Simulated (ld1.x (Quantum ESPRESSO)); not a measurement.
Pseudopotential generation for hafnium: ultrasoft, LDA (PZ), scalar-relativistic.

Input for ld1.x (Quantum ESPRESSO) 7.5:

```
&input
   title='Hf', zed=72., rel=1, dft='PZ', iswitch=3,
   config='[Xe] 4f14 5d2 6s2 6p0',
   nld=3, rlderiv=3.15, eminld=-7.0, emaxld=5.0, deld=0.02
 /
 &inputp
   pseudotype=3, tm=.true., lloc=-1, rcloc=1.50,
   nlcc=.false.,
   which_augfun='PSQ', rmatch_augfun=1.55,
   file_pseudopw='Hf.UPF', file_wfcaegen='ae.wfc', file_wfcncgen='nc.wfc', file_beta='beta', file_chi='chi', file_wfcusgen='us.wfc'
 /
6
5S  1  0   2.00   0.00  1.45  1.55  0.0
6S  2  0   2.00   0.00  1.45  1.55  0.0
5P  2  1   6.00   0.00  1.75  1.95  0.0
6P  3  1   0.00   0.00  1.75  1.95  0.0
5D  3  2   2.00   0.00  2.30  2.90  0.0
5D  3  2   0.00   0.35  2.30  2.90  0.0
 &test
   configts(1)='5s2 5p6 5d2 6s2 6p0'
 /
```

Command:

```bash
ld1.x < Hf.in > Hf.out
```

Resulting log (shortened: banner, matrices, multipoles, cross overlaps and the repeated all-electron block are left out):

```
[... start of the log left out ...]
     s(3P/3P) =  1.000000  <r> =   0.2087  <r2> =    0.0505  r(max) =   0.1893
     s(4S/4S) =  1.000000  <r> =   0.4685  <r2> =    0.2479  r(max) =   0.4375
     s(4P/4P) =  1.000000  <r> =   0.4979  <r2> =    0.2822  r(max) =   0.4599
     s(3D/3D) =  1.000000  <r> =   0.1890  <r2> =    0.0419  r(max) =   0.1550
     s(5S/5S) =  1.000000  <r> =   1.1343  <r2> =    1.4489  r(max) =   1.0109
     s(5P/5P) =  1.000000  <r> =   1.3431  <r2> =    2.0542  r(max) =   1.1599
     s(4D/4D) =  1.000000  <r> =   0.5354  <r2> =    0.3327  r(max) =   0.4716
     s(4F/4F) =  1.000000  <r> =   0.6772  <r2> =    0.5954  r(max) =   0.4542
     s(5D/5D) =  1.000000  <r> =   2.4926  <r2> =    7.7805  r(max) =   1.7089
     s(6S/6S) =  1.000000  <r> =   3.4238  <r2> =   13.3774  r(max) =   2.8888
     s(6P/6P) =  1.000000  <r> =   5.0253  <r2> =   29.3667  r(max) =   4.0484

     ------------------------ End of All-electron run ------------------------

     --------------------- Generating US pseudopotential ---------------------

      Generating local potential from pseudized AE potential:
      Matching radius rcloc =   1.5000

      Local pseudo, rcloc= 1.489 Estimated cut-off energy=    11.25 Ry
      Wfc-us  5S rcutus= 1.566  Estimated cut-off energy=    21.55 Ry
      Wfc-us  6S rcutus= 1.566  Estimated cut-off energy=    40.45 Ry
      Wfc-us  5P rcutus= 1.961  Estimated cut-off energy=    21.87 Ry
      Wfc-us  6P rcutus= 1.961  Estimated cut-off energy=    39.27 Ry
      Wfc-us  5D rcutus= 2.925  Estimated cut-off energy=    13.50 Ry
      Wfc-us  5D rcutus= 2.925  Estimated cut-off energy=    19.81 Ry

     Message from routine find_qi:
     qmax not found

 %%%%%%%%%%%%%%%%%%%%%%%%%%%%%%%%%%%%%%%%%%%%%%%%%%%%%%%%%%%%%%%%%%%%%%%%%%%%%%
     Error in routine compute_q_3bess (1):
     problem with the q_i coefficients
 %%%%%%%%%%%%%%%%%%%%%%%%%%%%%%%%%%%%%%%%%%%%%%%%%%%%%%%%%%%%%%%%%%%%%%%%%%%%%%

     stopping ...
```

The run stopped because no Bessel wave vectors were found for the pseudised augmentation function at its matching radius.

The run took about 1.3 s on one core of a shared server CPU.
